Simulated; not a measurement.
Rg, configuration [Rn] 5f14 6d10 7s1 (a chosen configuration; the ground configuration is not known). Calculated with a radial shooting solver on a logarithmic mesh with Libxc functionals: Dirac Kohn-Sham, PBEsol, spin-unpolarised, spherical densities, point nucleus.

Radial electron density D(r) = 4 pi r^2 rho(r):

r (bohr)  D(r) (e/bohr)
0.00115           84.07
0.001338          96.23
0.001571          110.1
0.001829          124.1
0.002146          139.3
0.002498          153.7
0.002932          168.2
0.003413          180.6
0.004005          191.1
0.004662          197.9
0.005471          201.0
0.00637           199.6
0.007475          193.9
0.008702          185.7
0.01021           176.2
0.01189           169.1
0.01395           166.8
0.01624           171.8
0.01906           184.5
0.02219           201.0
0.02604           217.0
0.03031           224.5
0.03557           220.0
0.04141           206.0
0.0486            190.4
0.05657           186.1
0.06639           198.1
0.07729           217.7
0.0907            228.1
0.1056            215.1
0.1239            183.8
0.1442            160.4
0.1693            160.5
0.1971            174.4
0.2313            174.0
0.2692            145.8
0.3159            103.6
0.3678            77.45
0.4316            71.76
0.5025            73.01
0.5897            66.87
0.6865            53.74
0.8056            39.41
0.9378            29.25
1.101             21.87
1.281             16.59
1.503             12.05
1.75              8.549
2.054             5.674
2.391             3.622
2.806             2.078
3.267             1.107
3.834            0.5017
4.463            0.2060
5.237           0.06882
6.097           0.02039
7.155          0.004559
8.329         0.0008694

D(r) has 5 maxima, at r = 0.00560, 0.0310, 0.0900, 0.213, 0.491 bohr, and minima at 0.0135, 0.0548, 0.156, 0.421 bohr, inside which lie 2.23, 10.55, 30.39, 63.58 electrons.

The calculation behind this took 0.23 s on one thread (processor not recorded).
